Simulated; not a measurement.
Exchange energies: the exact (Fock) value of the Kohn-Sham orbitals and density-functional approximations, as 100 (|E| - |E exact|)/|E exact|, negative where the magnitude is too small. Species: Pt76+ [He]; Og [Rn] 5f14 6d10 7s2 7p6; Po+ [Hg] 6p3. Calculated with a radial shooting solver on a logarithmic mesh with Libxc functionals: non-relativistic Kohn-Sham, r2SCAN, spin-polarised, spherical densities, point nucleus; meta-GGA in the generalised Kohn-Sham scheme. Every spin shell is full or empty, so the densities are truly spherical. Functionals are evaluated on that one density, not self-consistently.

functional,Pt76+,Og,Po+
exact (hartree),-48.5240,-645.786,-373.032
LDA,-14.22,-3.23,-3.76
PW91,-1.78,-0.01,+0.01
PW86,-0.34,-0.55,-0.44
OPTX,-0.60,+2.28,+1.91
SCAN,+0.01,-0.09,+0.03
r2SCAN,+0.01,-0.30,-0.21
TASK,+0.01,-1.61,-1.80
MVS,+0.01,-0.02,+0.06

Cost: 3 timed runs behind this needed 0.06 to 0.37 s of wall time each, on one thread (processor not recorded).
